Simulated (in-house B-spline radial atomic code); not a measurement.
The protactinium ion Pa²⁺ is squeezed into an impenetrable sphere of radius R (the orbitals vanish at R). Method: Dirac-Kohn-Sham LDA VWN5, spherical fractional occupations, Fermi nucleus of rms radius 5.69952 fm. Calculated with a B-spline radial code for spherical atoms.

Energies in eV above the free ion in [Rn] 5f2 6d1:

| R (bohr) | highest level (eV) | [Rn] 5f2 6d1 | [Xe] 4f14 5d9 5f2 6s2 6p6 6d1 6f1 | [Rn] 5f2 6f1 |
| --- | --- | --- | --- | --- |
| 9.92 | -13.9 | 0.0005772 | 106.3 | 10.72 |
| 6.53 | -13.7 | 0.1217 | 108.7 | 13.61 |
| 4.94 | -12.2 | 1.371 | 115.2 | 20.28 |
| 4.23 | -9.77 | 4.501 | 123.8 | 28.47 |
| 3.49 | -2.7 | 17.92 | 148.2 | 50.95 |
| 3.03 | 7.85 | 45.93 | 189.1 | 88.04 |
| 2.55 | 32.1 | 131.9 | 300.4 | 188.1 |
| 2.01 | 105 | 488.9 | 722.5 | 568.4 |
| 1.82 | 158 | 812.1 | 1089 | 901.9 |
| 1.37 | 447 | 3120 | 3603 | 3233 |

(1) Does [Xe] 4f14 5d9 5f2 6s2 6p6 6d1 6f1 fall below [Rn] 5f2 6d1 under compression?

(2) Does [Rn] 5f2 6f1 fall below [Rn] 5f2 6d1 under compression?

The highest level is first positive in the row R = 3.03 bohr, pushed up by confinement above the zero of the free ion's potential. Each configuration is held fixed and needn't be the lowest in the sphere.

Answers

(1) No, it stays above over the whole range.

(2) No, it stays above over the whole range.

Timing: 31 timed runs behind this needed 0.99 to 2 s of wall time each (median 1.1 s), on one thread (processor not recorded).
